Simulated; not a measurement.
Consider the ligand exchange at a B–O bond: `CCB(O)Br` + HCl → `CCB(Cl)Br` + H₂O.

Isolated molecules relaxed with PBE0-D4/def2-TZVP; ΔE leaves out vibrations. CCSD(T)/CBS adds triple-zeta CCSD(T) − MP2 to the extrapolated MP2 energy (def2 sets, frozen cores). This one scheme is used for every species. Functionals use def2-TZVPP. For Br outer-core shells are correlated without core-valence functions, which leaves a few kJ/mol of doubt a bond. Scalar relativity is left out up to krypton. One conformer a species, not always the lowest.

`CCB(O)Br`:

Z-matrix (Å, degrees):
```
C
C 1 1.525
H 1 1.092 2 111.3
H 1 1.092 2 111.2 3 120.2
H 1 1.091 2 111.0 3 -119.5
B 2 1.568 1 116.7 3 61.8
H 2 1.098 1 110.1 3 -63.5
H 2 1.100 1 109.1 3 -178.5
Br 6 1.936 2 120.6 1 38.6
O 6 1.348 2 124.6 1 -143.7
H 10 0.962 6 112.8 2 2.6
```

HCl:

Cartesian coordinates in Å:
```
Cl 0.352 -0.476 0.241
H -0.352 0.476 -0.241
```

`CCB(Cl)Br`:

Z-matrix (Å, degrees):
```
C
C 1 1.522
H 1 1.092 2 111.1
H 1 1.092 2 111.3 3 120.2
H 1 1.092 2 111.3 3 -120.2
B 2 1.556 1 117.5 3 179.9
H 2 1.099 1 110.9 3 -57.1
H 2 1.099 1 110.9 3 57.2
Br 6 1.919 2 119.5 1 179.6
Cl 6 1.744 2 122.8 1 -0.4
```

H₂O:

Cartesian coordinates in Å:
```
O 0.211 0.314 -0.090
H -0.690 0.291 0.239
H 0.478 -0.606 -0.149
```

```
     level  ΔE (kJ/mol)
r2SCAN0-D4         43.6
    B2PLYP         46.6
      BLYP         48.8
 CAM-B3LYP         53.6
```

Question: What does CCSD(T)/CBS give? (Best estimate.)

Answer: The calculation gave: +40.8 kJ/mol. The listed levels differ from it by 2.8, 5.8, 8.0, 12.8 kJ/mol.

Largest T1 diagnostic among the species: 0.010.

Leaving LDA and LC-ωPBE aside and taking each functional with its dispersion term where it has one, the values, not all of them listed here, spread over 14.8 kJ/mol, from revPBE-D4 to CAM-B3LYP-D4. LDA lies +5.6 kJ/mol from PBE without D4. From BLYP to BHLYP (50 % exact exchange), in def2-TZVPP and without D4, ΔE moves by +3.4 kJ/mol.

CCSD(T)/CBS has its own doubt, a few kJ/mol and more with outer-core shells, so smaller differences from it don't rank the levels.

Wall times of runs on species here (2 to 11 atoms): revPBE-D4/def2-TZVPP single point (4 runs), 0.2 to 2.4 s each on 2 to 4 threads; PBE0-D4/def2-TZVPP single point (4 runs), 0.2 to 4 s each on 2 to 4 threads; B3LYP-D4/def2-TZVPP single point (4 runs), 0.25 to 6 s each on 2 to 4 threads; LC-wPBE/def2-TZVPP single point, 2.5 s on 4 threads; PBE0-D4/def2-TZVP relaxation (4 runs), 0.65 to 50 s each on 2 to 4 threads; CCSD(T)/def2-TZVPP single point (4 runs), 0.25 s to 3.7 min each on 2 to 4 threads. The processor was Arm Neoverse V2 (where recorded). Some hosts were shared, and the program was a development build.
